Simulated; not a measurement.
The molybdenum ion Mo5+, configuration [Kr] 4d1. All-electron calculation, scalar-relativistic Kohn-Sham, LDA (Slater exchange, Perdew-Wang correlation), spin-unpolarised, spherical densities, point nucleus. Program: a radial shooting solver on a logarithmic mesh with Libxc functionals.

Radial electron density D(r) = 4 pi r^2 rho(r):

r (bohr),D(r) (e/bohr)
0.00424,9.871
0.00561,14.99
0.007423,21.95
0.009822,30.60
0.013,40.06
0.0172,48.36
0.02275,52.83
0.0301,51.78
0.03983,47.11
0.0527,45.21
0.06973,51.86
0.09226,62.88
0.1221,64.24
0.1615,51.09
0.2137,40.85
0.2828,46.36
0.3741,48.80
0.499,31.96
0.6603,15.05
0.8736,11.11
1.156,9.650
1.529,4.827
2.024,1.208
2.677,0.1470
3.543,0.008502
4.687,0.0001921

D(r) has 3 maxima, at r = 0.0248, 0.109, 0.340 bohr, and minima at 0.0494, 0.219 bohr, inside which lie 2.02, 11.05 electrons.

Cost: the run behind this needed 0.11 s of wall time on one thread of Arm Neoverse V2. The host was shared, so the time is rough.
